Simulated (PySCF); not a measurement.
Polonium: a sound run and one with changed settings

Sound run: Po [Xe] 4f14 5d10 6s2 6p4, Po⁺ [Xe] 4f14 5d10 6s2 6p3. All numbers are calculated (PySCF 2.14, scalar relativity through the core potential, in def2-TZVP with the def2 core potential (60 electrons) (6s5p3d2f, 50 functions)). In the sound run the correlated levels freeze 5s2 5p6 5d10 outside the core potential. The sound run starts from symmetry-adapted Hartree-Fock orbitals and uses a fine grid where one is needed.

Changed run: initial guess minao, at most 50 SCF cycles, level shift 0.5 hartree.

```json
{"species": "Po", "method": "UHF", "sound run (hartree)": "-236.72576", "changed run (hartree)": "-236.72576", "converged": "yes"}
{"species": "Po", "method": "PBE0", "sound run (hartree)": "-237.79618", "changed run (hartree)": "-237.79618", "converged": "yes"}
{"species": "Po", "method": "r2SCAN", "sound run (hartree)": "-237.90121", "changed run (hartree)": "-237.90121", "converged": "yes"}
{"species": "Po", "method": "MP2", "sound run (hartree)": "-236.79993", "changed run (hartree)": "-236.77536", "converged": "yes"}
{"species": "Po", "method": "CCSD(T)", "sound run (hartree)": "-236.81695", "changed run (hartree)": "-236.81695", "converged": "yes"}
{"species": "Po⁺", "method": "UHF", "sound run (hartree)": "-236.45900", "changed run (hartree)": "-236.45900", "converged": "yes"}
{"species": "Po⁺", "method": "PBE0", "sound run (hartree)": "-237.49174", "changed run (hartree)": "-237.49174", "converged": "yes"}
{"species": "Po⁺", "method": "r2SCAN", "sound run (hartree)": "-237.59817", "changed run (hartree)": "-237.59817", "converged": "yes"}
{"species": "Po⁺", "method": "MP2", "sound run (hartree)": "-236.51088", "changed run (hartree)": "-236.49448", "converged": "yes"}
{"species": "Po⁺", "method": "CCSD(T)", "sound run (hartree)": "-236.52259", "changed run (hartree)": "-236.52259", "converged": "yes"}
```

Ionisation energy of Po:

```json
{"method": "UHF", "sound run (eV)": "7.259", "changed run (eV)": "7.259"}
{"method": "PBE0", "sound run (eV)": "8.284", "changed run (eV)": "8.284"}
{"method": "r2SCAN", "sound run (eV)": "8.246", "changed run (eV)": "8.246"}
{"method": "MP2", "sound run (eV)": "7.865", "changed run (eV)": "7.643"}
{"method": "SCS-MP2", "sound run (eV)": "7.922", "changed run (eV)": "7.683"}
{"method": "CCSD", "sound run (eV)": "7.984", "changed run (eV)": "7.984"}
{"method": "CCSD(T)", "sound run (eV)": "8.010", "changed run (eV)": "8.010"}
```

A level shift leaves the converged SCF energy unchanged but raises the virtual orbital energies, which shrinks MP2 if it is not removed.

For comparison, NIST gives 8.418 eV between the lowest levels.

Run times: 20 of the runs behind this (PySCF) took 0.02 to 2.2 s of wall time each (median 0.46 s), on one thread of Intel Xeon 6975P-C. The hosts were shared with other jobs. Work shared with other runs, such as the integrals, isn't counted.
